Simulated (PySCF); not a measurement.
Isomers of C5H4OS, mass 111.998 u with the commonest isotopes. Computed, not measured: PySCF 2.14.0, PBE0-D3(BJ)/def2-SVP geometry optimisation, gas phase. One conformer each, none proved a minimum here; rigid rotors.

Question: Order these by rotational constant B, smallest first.
A. 4H-pyran-4-thione (`c1cc(cco1)=S`)
B. `[O:1]=[CH:2][c:3]1[cH:4][cH:5][s:6][cH:7]1` with O1–C2–C3–C4 179°
C. 4H-thiopyran-4-one (`O=c1ccscc1`)
D. `[S:1]=[CH:2][c:3]1[cH:4][cH:5][cH:6][o:7]1` with S1–C2–C3–C4 0°
E. `[O:1]=[CH:2][c:3]1[cH:4][cH:5][cH:6][s:7]1` with O1–C2–C3–C4 0°

Answer: D (1302 MHz), B (1551 MHz), A (1606 MHz), E (1792 MHz), C (1896 MHz).

Question: Order these by rotational constant C, largest first.
A. `[O:1]=[CH:2][c:3]1[cH:4][cH:5][cH:6][s:7]1` with O1–C2–C3–C4 0°
B. `[O:1]=[CH:2][c:3]1[cH:4][cH:5][s:6][cH:7]1` with O1–C2–C3–C4 179°
C. `[S:1]=[CH:2][c:3]1[cH:4][cH:5][cH:6][o:7]1` with S1–C2–C3–C4 0°
D. 4H-pyran-4-thione, `S=c1ccocc1`
E. 4H-thiopyran-4-one, `O=c1ccscc1`

Answer: E (1377 MHz), A (1322 MHz), D (1265 MHz), B (1233 MHz), C (1116 MHz).

Question: Order these by radius of gyration √(Σ m r²/M), smallest first.
A. `[S:1]=[CH:2][c:3]1[cH:4][cH:5][cH:6][o:7]1` with S1–C2–C3–C4 0°
B. 4H-pyran-4-thione, `c1(=S)ccocc1`
C. `[O:1]=[CH:2][c:3]1[cH:4][cH:5][s:6][cH:7]1` with O1–C2–C3–C4 179°
D. `[O:1]=[CH:2][c:3]1[cH:4][cH:5][cH:6][s:7]1` with O1–C2–C3–C4 0°
E. 4H-thiopyran-4-one, `O=C1C=CSC=C1`

Answer: E (1.810 Å), D (1.848 Å), B (1.889 Å), C (1.913 Å), A (2.011 Å).

```json
{"SMILES": "S=c1ccocc1", "point group": "C2v", "Ia (u·Å²)": "84.73", "Ib (u·Å²)": "314.77", "Ic (u·Å²)": "399.50", "κ": "-0.86", "μa (D)": "4.25", "μb (D)": "0.00", "μc (D)": "0.00"}
{"SMILES": "O=Cc1cccs1", "point group": "Cs", "Ia (u·Å²)": "100.33", "Ib (u·Å²)": "282.00", "Ic (u·Å²)": "382.33", "κ": "-0.75", "μa (D)": "3.24", "μb (D)": "0.28", "μc (D)": "0.00"}
{"SMILES": "S=Cc1ccco1", "point group": "Cs", "Ia (u·Å²)": "64.75", "Ib (u·Å²)": "388.12", "Ic (u·Å²)": "452.87", "κ": "-0.94", "μa (D)": "3.57", "μb (D)": "0.06", "μc (D)": "0.00"}
{"SMILES": "O=Cc1ccsc1", "point group": "Cs", "Ia (u·Å²)": "83.97", "Ib (u·Å²)": "325.79", "Ic (u·Å²)": "409.76", "κ": "-0.87", "μa (D)": "2.54", "μb (D)": "1.65", "μc (D)": "0.01"}
{"SMILES": "O=c1ccscc1", "point group": "C2v", "Ia (u·Å²)": "100.36", "Ib (u·Å²)": "266.57", "Ic (u·Å²)": "366.93", "κ": "-0.72", "μa (D)": "3.72", "μb (D)": "0.00", "μc (D)": "0.00"}
```

Run times: 5 timed runs behind this (PBE0-D3(BJ)/def2-SVP geometry optimisation; inputs of 11 atoms) took 24 to 44 s of wall time each (median 35 s), on one thread of Arm Neoverse V1 (where recorded). Some hosts were shared, so the times are rough.
